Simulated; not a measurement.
Kr+, configuration [Ar] 3d10 4p5 5s2 (not the ground configuration).

All-electron calculation, Dirac Kohn-Sham, PBE, spin-unpolarised, spherical densities, finite nucleus; open shells fill j = l - 1/2 first; Fermi nuclear charge, rms radius 4.1884 fm. Program: a radial shooting solver on a logarithmic mesh with Libxc functionals.

Energy parts (hartree):
total: -2787.59056
kinetic: 2862.61397
electron-nucleus: -6703.53059
Hartree: 1148.92641
exchange-correlation: -95.60034

Orbitals (lengths in bohr, moments of r in powers of bohr):
| orbital | occ. | eigenvalue (hartree) | <1/r> |
|---|---|---|---|
| 1s1/2 | 2 | -521.1616 | 36.77 |
| 2s1/2 | 2 | -69.50606 | 8.228 |
| 2p1/2 | 2 | -62.91157 | 8.197 |
| 2p3/2 | 4 | -60.93307 | 7.912 |
| 3s1/2 | 2 | -10.70763 | 2.715 |
| 3p1/2 | 2 | -8.37791 | 2.601 |
| 3p3/2 | 4 | -8.08641 | 2.533 |
| 3d3/2 | 4 | -4.02525 | 2.289 |
| 3d5/2 | 6 | -3.97710 | 2.272 |
| 4p1/2 | 2 | -1.10805 | 0.7992 |
| 4p3/2 | 3 | -1.07542 | 0.7834 |
| 5s1/2 | 2 | -0.34768 | 0.3390 |

The highest occupied level is 5s1/2 at -9.461 eV. The density falls to 0.001 e/bohr^3 at r = 5.05 bohr. Summed over all electrons, <r^2> = 55.38 bohr^2, which gives a Langevin (diamagnetic) susceptibility term of -43.9 x 10^-6 cm^3/mol. The electron density at the nucleus is 4.934e+04 e/bohr^3.

The run behind this took 0.09 s on one thread of Arm Neoverse V2. The host was shared with other jobs.
